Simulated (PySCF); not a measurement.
B(Cl)(OH)2(NH3) (BClH₅NO₂), SMILES N.OB(O)Cl (of its parts, which are bonded in the computed structure), neutral, multiplicity 1.

The structure is a stationary point at B3LYP-D3(BJ)/def2-SVP. The structure was generated by enumeration; whether it is a known compound was not checked. Other conformers were not sampled.

Calculation: TDA-ωB97X/def2-SVPD in PySCF.

Vertical excitations. The molecule is in vacuum.

```tsv
state	energy (eV)	λ (nm)	f	main pairs
S1	7.52	165	0.024	HOMO→LUMO 83 %
S2	7.79	159	0.064	HOMO−1→LUMO 80 %
S3	8.01	155	0.146	HOMO−2→LUMO 71 %
S4	8.22	151	0.037	HOMO−3→LUMO 63 %
S5	8.76	142	0.004	HOMO→LUMO+1 45 %, HOMO−4→LUMO 8 %, HOMO→LUMO+2 7 %
S6	9.03	137	0.006	HOMO→LUMO+4 54 %
S7	9.03	137	0.019	HOMO→LUMO+1 19 %, HOMO−4→LUMO 13 %, HOMO→LUMO+2 11 %, HOMO−1→LUMO+1 9 %
S8	9.11	136	0.021	HOMO−1→LUMO+4 32 %, HOMO→LUMO+1 10 %, HOMO−2→LUMO+1 9 %, HOMO−1→LUMO+2 9 %
S9	9.21	135	0.023	HOMO−1→LUMO+1 29 %, HOMO−1→LUMO+4 21 %, HOMO−2→LUMO+1 13 %, HOMO−2→LUMO+4 7 %
S10	9.33	133	0.005	HOMO−1→LUMO+1 23 %, HOMO−2→LUMO+1 16 %, HOMO−2→LUMO+2 12 %, HOMO−3→LUMO+1 9 %
T1	7.43	167	0	HOMO→LUMO 76 %
T2	7.74	160	0	HOMO−1→LUMO 72 %
T3	7.89	157	0	HOMO−2→LUMO 61 %, HOMO−1→LUMO 9 %
T4	8.05	154	0	HOMO−3→LUMO 53 %, HOMO→LUMO+2 10 %
```
Triplets are in the Tamm–Dancoff approximation.
